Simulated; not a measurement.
`CBC1[SiH2][SiH2]1` + `CCl` → `CBCl` + `CC1[SiH2][SiH2]1`  (formal exchange of groups at a B–C bond)

Computed with an electronic-structure code on PBE0-D4/def2-TZVP structures; ΔE is electronic, products minus reactants. CCSD(T)/CBS adds triple-zeta CCSD(T) − MP2 to the extrapolated MP2 energy (def2 sets, frozen cores). This one scheme is used for every species. One conformer a species, not always the lowest.

| species | CCSD(T)/CBS(def2) energy (Eh) |
| --- | --- |
| `CBC1[SiH2][SiH2]1` | -684.44409 |
| `CCl` | -499.63220 |
| `CBCl` | -525.07110 |
| `CC1[SiH2][SiH2]1` | -659.02773 |

(1) Work out ΔE.

Largest T1 diagnostic among the species: 0.013.

## Answers

(1) ΔE = (-525.07110) + (-659.02773) − (-684.44409) − (-499.63220) = -0.02254 Eh = -0.61 eV.

In def2-TZVPP, CCSD(T) changes the Hartree–Fock value by +0.05 eV (the triples alone add +0.01 eV) and MP2 changes it by +0.04 eV.

Wall times of runs on species here: PBE0-D4/def2-TZVP vibrational analysis (3 runs), 16 s to 3.6 min each. They ran on 2 to 4 threads of Arm Neoverse V2 (where recorded). Some shared hosts; development build.
